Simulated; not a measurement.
Basis sets compared for AlMe2(SiH3) (C2H9AlSi). Charge 0, multiplicity 1. Geometry PBE0-D4/def2-SVP. The program on 4 threads of Arm Neoverse V1 on a shared host; times are rough, and most runs start from earlier orbitals.

| atom | x (Å) | y (Å) | z (Å) |
| --- | --- | --- | --- |
| Al1 | 0.1615 | -0.0305 | 0.1085 |
| C2 | 1.8550 | -0.1227 | -0.8741 |
| H3 | 2.7370 | -0.1563 | -0.2141 |
| H4 | 1.9727 | 0.7310 | -1.5630 |
| H5 | 1.8804 | -1.0287 | -1.5063 |
| C6 | 0.1226 | -0.2969 | 2.0497 |
| H7 | 0.7088 | 0.4929 | 2.5529 |
| H8 | 0.6046 | -1.2533 | 2.3191 |
| H9 | -0.8878 | -0.2921 | 2.4867 |
| Si10 | -1.9221 | 0.4128 | -1.1340 |
| H11 | -2.8950 | -0.7264 | -1.0180 |
| H12 | -1.7019 | 0.6446 | -2.6004 |
| H13 | -2.6358 | 1.6254 | -0.6069 |

Binding counts from free atoms (Al doublet, C triplet, H doublet, Si triplet) in the same basis, without a counterpoise term.

```csv
level,functions,energy (Eh),HOMO (eV),LUMO (eV),binding per atom (eV),wall time
PBE-D4/def2-SVP,109,-612.9106,-6.01,-2.06,3.46,0.85 s
PBE-D4/def2-TZVP,190,-613.1895,-6.05,-2.13,3.45,1.5 s
r2SCAN-D4/def2-TZVP,190,-613.4884,-6.28,-1.89,3.46,2.8 s
PBE0-D4/def2-SVP,109,-612.9884,-7.14,-1.33,3.45,0.95 s
PBE0-D4/def2-TZVP,190,-613.2611,-7.13,-1.37,3.44,2.1 s
```

Question: Estimate the rows for PBE-D4/def2-TZVPD, r2SCAN-D4/def2-TZVPD, PBE0-D4/def2-TZVPD.

Answer: 
| level | functions | energy (Eh) | HOMO (eV) | LUMO (eV) | binding per atom (eV) | wall time |
| --- | --- | --- | --- | --- | --- | --- |
| PBE-D4/def2-TZVPD | 241 | -613.1903 | -6.07 | -2.14 | 3.46 | 2.4 s |
| r2SCAN-D4/def2-TZVPD | 241 | -613.4891 | -6.28 | -1.89 | 3.46 | 4.5 s |
| PBE0-D4/def2-TZVPD | 241 | -613.2618 | -7.14 | -1.38 | 3.44 | 3 s |
